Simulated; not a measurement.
Reactions of `[OH][Al]([Cl])[O][SiH3]`.

Computed with an electronic-structure code on PBE0-D4/def2-TZVP structures; ΔE is electronic, products minus reactants. CCSD(T)/CBS is the MP2 limit (def2-TZVPP, def2-QZVPP) plus CCSD(T) − MP2 in def2-TZVPP, frozen cores. This one scheme is used for every species. Functionals use def2-TZVPP. For Ga, Ge outer-core shells are correlated without core-valence functions, which leaves a few kJ/mol of doubt a bond. Scalar relativity is left out up to krypton. One conformer a species, not always the lowest.

| reaction | CCSD(T)/CBS(def2) (eV) |
| --- | --- |
| `[OH][Al]([Cl])[O][SiH3]` + H₂O → `[OH][Al]([OH])[O][SiH3]` + HCl | 0.29 |
| `[OH][Al]([Cl])[O][SiH3]` + silanol → `[OH][Al]([O][SiH3])[O][SiH3]` + HCl | 0.02 |
| `[OH][Al]([Cl])[O][SiH3]` + `C[SiH2]B(F)S` → `FB(S)[SiH2][SiH3]` + `C[O][Al]([OH])[Cl]` | 2.09 |
| `[OH][Al]([Cl])[O][SiH3]` + `N[SiH2][GeH2][SH]` → `N[SiH2][Al]([OH])[Cl]` + `[SiH3][O][GeH2][SH]` | ? |
| `[OH][Al]([Cl])[O][SiH3]` + H–F → `[OH][Al]([F])[O][SiH3]` + HCl | -0.19 |
| `[OH][Al]([Cl])[O][SiH3]` + `FC[SiH2][SiH3]` → `[OH][Al]([SiH3])[Cl]` + `FC[SiH2]O[SiH3]` | 0.35 |
| `[OH][Al]([Cl])[O][SiH3]` + `OCCO` → `O[CH2][Al]([OH])[Cl]` + `OCO[SiH3]` | ? |
| `[OH][Al]([Cl])[O][SiH3]` + `FC1C[SiH2]1` → `FC1([SiH3])C[SiH2]1` + `[OH][Al]([OH])[Cl]` | ? |
| `[OH][Al]([Cl])[O][SiH3]` + `NC(O)O` → `NC(O)O[SiH3]` + `[OH][Al]([OH])[Cl]` | 0.26 |
| `[OH][Al]([Cl])[O][SiH3]` + `[NH2][AlH][GaH2]` → `[SiH3][O][Al]([Cl])[GaH2]` + `[NH2][AlH][OH]` | -0.16 |

Question: Fill in the missing values. (Estimate.)

Answer: the program gave: `[OH][Al]([Cl])[O][SiH3]` + `N[SiH2][GeH2][SH]` → `N[SiH2][Al]([OH])[Cl]` + `[SiH3][O][GeH2][SH]`: +1.27 eV; `[OH][Al]([Cl])[O][SiH3]` + `OCCO` → `O[CH2][Al]([OH])[Cl]` + `OCO[SiH3]`: +2.25 eV; `[OH][Al]([Cl])[O][SiH3]` + `FC1C[SiH2]1` → `FC1([SiH3])C[SiH2]1` + `[OH][Al]([OH])[Cl]`: +1.12 eV.

Largest T1 diagnostic: 0.015, for `FB(S)[SiH2][SiH3]`.

Wall times of runs on species here (2 to 13 atoms): PBE0-D4/def2-TZVPP single point (28 runs), 0.15 to 5.5 s each on 2 to 8 threads; MP2/def2-QZVPP single point (21 runs), 4.3 to 34 s each on 2 to 8 threads; PBE0-D4/def2-TZVP relaxation (28 runs), 0.65 s to 2 min each on 2 to 8 threads, plus one NVIDIA H100 GPU for one of the runs; PBE0-D4/def2-TZVP vibrational analysis (20 runs), 0.8 s to 3.2 min each on 2 to 8 threads. They ran on various AMD EPYC, Arm Neoverse and Intel Xeon processors (where recorded). Some hosts and some GPUs were shared with other jobs. The program was a development build.
